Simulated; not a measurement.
Au(NCMe)H (C₂H₄AuN): single points at one geometry.

```yaml
crystal:
  periodic: [false, false, false]
  atoms:
    - {symbol: Au, position_ang: [-0.013584, 0.007940, -2.985044]}
    - {symbol: N, position_ang: [-0.009757, -0.000955, -0.862153]}
    - {symbol: C, position_ang: [-0.002552, -0.002937, 0.292562]}
    - {symbol: C, position_ang: [0.007766, -0.004742, 1.746986]}
    - {symbol: H, position_ang: [0.272212, 0.995532, 2.121871]}
    - {symbol: H, position_ang: [0.746388, -0.732006, 2.116492]}
    - {symbol: H, position_ang: [-0.986833, -0.278915, 2.129824]}
    - {symbol: H, position_ang: [-0.013640, 0.016073, -4.560538]}
basis:
  gaussian: {orbitals: def2-TZVP, initial_orbitals: start.molden}
hamiltonian: {xc: {name: PBE-QIDH}}
scf: {omitted_lower_state_checks: [starts]}
```

The file start.molden holds the orbitals of an earlier run on this structure, at another level or in another basis.

```sh
$ dft run in.yaml --threads 4 --pin off --events-out ev --progress --plain --max-ram 3916MiB
```

It prints (some lines left out):

```
Functional definition: PBE-QIDH
1163 factors; integrals over basis functions are off by at most 1.3e-3 eV
mean field evaluation 1: about -7303.4634 eV, gradient 1.4e1 eV
mean field evaluation 2: about -7303.7566 eV, gradient 3.8e-1 eV
mean field evaluation 4: about -7304.0250 eV, gradient 5.8e-3 eV
mean field evaluation 8: about -7304.0250 eV, gradient 1.3e-6 eV
mean field -7304.02504377 eV, -268.4179695126 hartree, gradient 1.6e-6 eV, S^2 0.000000; 0 other end points of the search recorded, 0 dependent functions left out
3 core orbitals not correlated: weight in the atoms' cores, before any rotation towards them, 1.000 or more for the frozen orbitals, at most 0.000 for the correlated occupied ones
reference -7304.02505765 eV, -268.4179700226 hartree; 18, 18 occupied and 136, 136 virtual orbitals, 1163 factors
second order -29.65500179 eV of doubles, -0.00000000 eV of singles
Total energy: -7313.91005825 eV, -268.7812370942 hartree
Checks for a lower state left out: starts
```

Run time 4.5 s (4 threads of Arm Neoverse V1 on a shared host).

As the first input, with `gaussian: {orbitals: def2-TZVPD, initial_orbitals: start.molden}`, `hamiltonian: {xc: pbe, dispersion: d4}`, `output: {orbitals: {seedname: orbitals}}` (abridged; 1.9 s):

```
Functional definition: PBE
mean field -7320.91692219 eV, -269.0387345949 hartree, gradient 1.2e-5 eV, S^2 0.000000
Total energy: -7321.05693324 eV, -269.0438799061 hartree
Checks for a lower state left out: starts
```

As the first input, with `hamiltonian: {xc: {name: r2SCANh}, dispersion: d4}`, `output: {orbitals: {seedname: orbitals}}` (abridged; 3.5 s):

```
Functional definition: r2SCANh
mean field -7322.86658924 eV, -269.1103835372 hartree, gradient 1.3e-5 eV, S^2 0.000000
Total energy: -7322.90360474 eV, -269.1117438318 hartree
Checks for a lower state left out: starts
```

As the first input, with `hamiltonian: {xc: {name: BLYP}, dispersion: d4}`, `output: {orbitals: {seedname: orbitals}}` (abridged; 1.5 s):

```
Functional definition: BLYP
mean field -7322.73314490 eV, -269.1054795484 hartree, gradient 1.4e-5 eV, S^2 0.000000
Total energy: -7323.04345383 eV, -269.1168831912 hartree
Checks for a lower state left out: starts
```

The first input with `hamiltonian: {xc: {name: B3LYP}, dispersion: d4}`, `output: {orbitals: {seedname: orbitals}}` (abridged; 2.1 s):

```
Functional definition: B3LYP
mean field -7325.86734350 eV, -269.2206592224 hartree, gradient 6.3e-6 eV, S^2 0.000000
Total energy: -7326.09386015 eV, -269.2289835557 hartree
Checks for a lower state left out: starts
```

The first input with `gaussian: {orbitals: def2-SVP, initial_orbitals: start.molden}`, `hamiltonian: {xc: pbe, dispersion: d4}`, `output: {orbitals: {seedname: orbitals}}` (abridged; 0.81 s):

```
Functional definition: PBE
mean field -7316.60961981 eV, -268.8804441517 hartree, gradient 1.4e-5 eV, S^2 0.000000
Total energy: -7316.74963039 eV, -268.8855894457 hartree
Checks for a lower state left out: starts
```

The first input with `hamiltonian: {xc: {name: LC-wPBE}}`, `output: {orbitals: {seedname: orbitals}}` (abridged; 1.8 s):

```
Functional definition: LC-wPBE
mean field -7322.12409208 eV, -269.0830972698 hartree, gradient 1.7e-5 eV, S^2 0.000000
Total energy: -7322.12409208 eV, -269.0830972701 hartree
Checks for a lower state left out: starts
```

Geometry: B3LYP-D4/def2-SVP.

In the def2 sets Au takes a core potential; there is no spin–orbit coupling. LC-ωPBE has ω = 0.4 bohr⁻¹. B3LYP takes the VWN-RPA correlation. Correlated methods freeze 3 core orbitals; core or outer-core shells of Au are correlated, in sets that lack core-valence functions. At PBE-QIDH/def2-TZVP the test of the restricted singlet for broken spin symmetry was undecided.
